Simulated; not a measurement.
A geometry optimisation was started from the structure below. [tetrasilane]+, multiplicity 4.

```xyz
14

Si     2.0730    -0.8636     0.8487
Si     1.0931     1.1192     0.2503
Si    -0.6926     0.7893    -1.1972
Si    -2.4117    -0.5097    -0.2510
H      3.2907    -0.7148     1.7283
H      1.1630    -1.7308     1.6279
H      2.5109    -1.6501    -0.2531
H      2.1354     2.0343    -0.3036
H      0.6588     1.8422     1.4549
H     -0.2543     0.1788    -2.4034
H     -1.2732     2.0686    -1.6116
H     -2.8829     0.0512     1.0620
H     -3.5489    -0.7437    -1.0347
H     -1.8613    -1.8709     0.0825
```
Charge +1, spin multiplicity 4.

Where does a relaxation with PBE0/def2-TZVP, unrestricted take it?

After 60 energy evaluations the energy has fallen by 86.2 kcal/mol and it ends as a complex of H7Si3 + H3Si (closest contact Si3···Si4 3.0 Å, total charge +1). Against the intended bonding: No longer counted as bonds: Si3–Si4 (2.35 → 2.97 Å). The end point (Cs): minimum.

Final geometry:
```xyz
14

Si     2.1267    -0.5733     1.1242
Si     1.8358     1.5206    -0.0519
Si    -0.4131     0.2462    -0.2831
Si    -3.0952    -0.9511    -0.7295
H      3.5393    -0.3411     1.5534
H      1.1869    -0.6294     2.2639
H      1.9992    -1.6940     0.1685
H      2.7003     1.6199    -1.2498
H      1.8763     2.6886     0.8569
H     -0.3799     0.1289    -1.7664
H     -1.2445     1.2575     0.4251
H     -3.5777    -1.1060     0.6602
H     -3.8229     0.0399    -1.5496
H     -2.7311    -2.2066    -1.4219
```

At this level the state lies 77.1 kcal/mol above the end found at multiplicity 2. At the end point <S²> = 3.76. Which piece holds the charge and spin is not read from the run. Bonds are judged by distance (1.2 times the sum of covalent radii, 1.32 for bridging hydrogen, 1.5 where pieces are held stiffly; atoms across a flat four-ring of two O, N, S or halogen bridges, and doubly bridged s-block atoms, are not joined).
